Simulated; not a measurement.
Results of a calculation; reference values are marked as such.
Species: Cu II. Configuration: [Ar] 3d10.

Level of theory: Dirac Kohn-Sham, PBE, spin-unpolarised, spherical densities, finite nucleus; Fermi nuclear charge, rms radius 3.8823 fm (a radial shooting solver on a logarithmic mesh with Libxc functionals).

Energy parts (hartree):
total: -1654.59487
kinetic: 1683.26041
electron-nucleus: -3979.62983
Hartree: 709.20994
exchange-correlation: -67.43539

Orbitals (lengths in bohr, moments of r in powers of bohr):
orbital  occ.  eigenvalue (hartree)   <1/r>       <r^4>     <r^2>
1s1/2       2             -325.5060   29.16  0.00003438  0.003656
2s1/2       2             -39.33916   6.359    0.007402   0.06521
2p1/2       2             -34.49990   6.314    0.005328   0.05122
2p3/2       4             -33.74658   6.173    0.005623   0.05277
3s1/2       2              -4.53077   2.000      0.5666    0.5876
3p1/2       2              -3.03196   1.864      0.7666    0.6542
3p3/2       4              -2.93745   1.830      0.8137    0.6735
3d3/2       4              -0.50798   1.389       6.256     1.405
3d5/2       6              -0.49795   1.378       6.557     1.435
4s1/2       0              -0.43700  0.4979       100.8     7.779
4p1/2       0              -0.24291  0.3715       320.4     13.64
4p3/2       0              -0.23959  0.3668       333.9     13.94

The highest occupied level is 3d5/2 at -13.550 eV. The density falls to 0.001 e/bohr^3 at r = 3.32 bohr. The electron density at the nucleus is 2.219e+04 e/bohr^3. Summed over all electrons, <r^2> = 19.86 bohr^2, which gives a Langevin (diamagnetic) susceptibility term of -15.7 x 10^-6 cm^3/mol. For comparison, the ionisation energy in NIST's Atomic Spectra Database is 20.292 eV (measured). In exact Kohn-Sham theory the highest level is minus the ionisation energy, but local and semilocal functionals leave it too shallow, through self-interaction and a potential that decays too fast; potentials with the right tail come closer.

Time and hardware: the run behind this took 0.1 s on one thread (processor not recorded).
